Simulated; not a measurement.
Program: an electronic-structure code. Geometries: PBE0-D4/def2-TZVP. ΔE: electronic, gas phase. CCSD(T)/CBS is the MP2 limit (def2-TZVPP, def2-QZVPP) plus CCSD(T) − MP2 in def2-TZVPP, frozen cores. This one scheme is used for every species. Functionals use def2-TZVPP. B3LYP here is the variant with VWN-RPA as its local correlation; programs differ in this. One conformer a species, not always the lowest.

Consider the ligand exchange at the Si–N bond: `B[Si](C)(N)F` + HCl → `B[Si](C)(F)Cl` + NH₃.

`B[Si](C)(N)F`:

```xyz
12

B    -0.182   -0.421    1.924
Si   -0.265   -0.324   -0.081
C     1.324   -0.126   -1.024
N    -1.252    1.026   -0.429
F    -0.904   -1.727   -0.573
H    -1.198   -0.433    2.559
H     0.838   -0.433    2.549
H     1.871    0.759   -0.690
H     1.967   -0.997   -0.881
H     1.134   -0.028   -2.097
H    -2.127    1.180    0.044
H    -1.206    1.524   -1.302
```

HCl:

Z-matrix (Å, degrees):
```
Cl
H 1 1.279
```

`B[Si](C)(F)Cl`:

Z-matrix (Å, degrees):
```
Si
C 1 1.849
F 1 1.600 2 107.6
B 1 1.997 2 120.2 3 -131.1
Cl 1 2.070 2 109.4 3 116.2
H 2 1.093 1 110.5 3 63.2
H 2 1.092 1 110.4 3 -176.8
H 2 1.092 1 110.4 3 -56.7
H 4 1.195 1 120.2 2 -33.4
H 4 1.194 1 121.2 2 152.4
```

NH₃:

```xyz
4

N    -0.204   -0.176   -0.081
H    -0.221   -0.016    0.919
H     0.714   -0.536   -0.309
H    -0.289    0.728   -0.528
```

Problem. Is it downhill or uphill in electronic energy at CCSD(T)/CBS, and by how much? (Estimate.)

Solution. Computed: Downhill: ΔE = -44.2 kJ/mol.

Problem. What do these levels give: PBE0-D4, B3LYP, HF/def2-TZVPP, CCSD/def2-TZVPP, HF/def2-QZVPP, MP2/CBS(def2)? (Estimate.)

Solution. Computed: PBE0-D4 -47.8, B3LYP -44.0, HF/def2-TZVPP -43.5, CCSD/def2-TZVPP -40.3, HF/def2-QZVPP -43.0, MP2/CBS(def2) -48.0 kJ/mol.

Largest T1 diagnostic among the species: 0.011.

Wall-clock times of runs on species here (2 to 12 atoms): PBE0-D4/def2-TZVPP single point (4 runs), 0.2 to 3.2 s each on 2 to 4 threads; CCSD(T)/def2-QZVPP single point (2 runs), 0.95 to 10 s each on 2 threads; PBE0-D4/def2-TZVP relaxation (4 runs), 0.65 to 57 s each on 2 to 4 threads; CCSD(T)/def2-TZVPP single point (4 runs), 0.25 s to 3.2 min each on 2 to 4 threads. They ran on AMD EPYC 7R13 or Arm Neoverse V1 (where recorded). Some hosts were shared, so the times are rough. The program was a development build.
